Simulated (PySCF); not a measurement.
Choosing a molecule for a target property.

Species are written as SMILES; each is one conformer at its optimised geometry, gas phase, non-relativistic unless stated. Electronic properties by PySCF.

Dipoles, sizes and rotational constants follow the conformer. The torsions of the flexible species, by atom-mapped SMILES:
- `[CH3:1][CH:2]([CH3:3])[O:4][SiH2:5][NH2:6]`: C1–C2–O4–Si5 -97°, C2–O4–Si5–N6 -138°, H–N6–Si5–O4 -84°, H–N6–Si5–O4 60°
- `[CH3:1][N:2]([CH3:3])[Si@H:4]([CH3:5])[OH:6]`: C1–N2–Si4–C5 -20°, H–O6–Si4–N2 51°
- `[N:1]#[C:2][CH2:3][AsH2:4]`: H–As4–C3–C2 46°, H–As4–C3–C2 -46°
- `[CH3:1][SiH:2]([OH:3])[OH:4]`: H–O3–Si2–C1 -170°, H–O4–Si2–C1 164°

The conformers of `C=CC(=C)C1CCCC1` aren't listed.

(1) Wanted: electronic spatial extent ⟨r²⟩ about the centre of nuclear charge above 900 bohr² (wB97X-D/def2-SVPD) and vertical ionisation energy below 10 eV (ΔSCF wB97X-D/def2-SVPD), at PBE0-D3(BJ)/def2-SVP geometries. Which candidate meets both?
A. `C(#N)C[AsH2]`
B. `CC(C)O[SiH2]N`
C. `CN(C)[Si@H](C)O`
D. `C[SiH](O)O`

(2) Wanted: static isotropic polarisability below 100 au (wB97X-D/def2-SVPD) and HOMO–LUMO gap below 11.3 eV (wB97X-D/def2-SVPD), at PBE0-D3(BJ)/def2-SVP geometries. Which candidate meets both?
A. `CC(C)O[SiH2]N`
B. `N#CC[AsH2]`
C. `C[SiH](O)O`
D. `C=CC(=C)C1CCCC1`

(3) Wanted: HOMO energy between -10 eV and -8.3 eV (wB97X-D/def2-SVPD) and lowest singlet excitation above 6.7 eV (TDDFT wB97X-D/def2-SVPD), at PBE0-D3(BJ)/def2-SVP geometries. Which candidate meets both?
A. `N#CC[AsH2]`
B. `CC(C)O[SiH2]N`
C. `C[Si@@H](N(C)C)O`
D. `C[SiH](O)O`
E. `C=CC(=C)C1CCCC1`

Results:

(1) B. Computed values:
```csv
species,electronic spatial extent ⟨r²⟩ about the centre of nuclear charge,vertical ionisation energy
C[SiH](O)O,394 bohr²,11.06 eV
C(#N)C[AsH2],572 bohr²,10.28 eV
CN(C)[Si@H](C)O,845 bohr²,8.36 eV
CC(C)O[SiH2]N,1014 bohr²,9.71 eV
```

(2) B. Computed values:
```csv
species,static isotropic polarisability,HOMO–LUMO gap
C[SiH](O)O,46.6 au,12.25 eV
N#CC[AsH2],60.2 au,10.92 eV
CC(C)O[SiH2]N,76.5 au,11.64 eV
C=CC(=C)C1CCCC1,107.2 au,9.37 eV
```

(3) B. Computed values:
```
         species  HOMO energy  lowest singlet excitation
      C[SiH](O)O    -10.56 eV                    7.83 eV
      N#CC[AsH2]     -9.80 eV                    6.43 eV
   CC(C)O[SiH2]N     -9.50 eV                    6.99 eV
 C=CC(=C)C1CCCC1     -8.42 eV                    5.77 eV
C[Si@@H](N(C)C)O     -8.23 eV                    6.20 eV
```

Time and hardware: 5 timed runs behind this (TDDFT wB97X-D/def2-SVPD; inputs of 8 to 23 atoms) took 22 s to 7.5 min of wall time each (median 81 s), on one thread of Arm Neoverse N1 (where recorded). Some hosts were shared with other jobs.
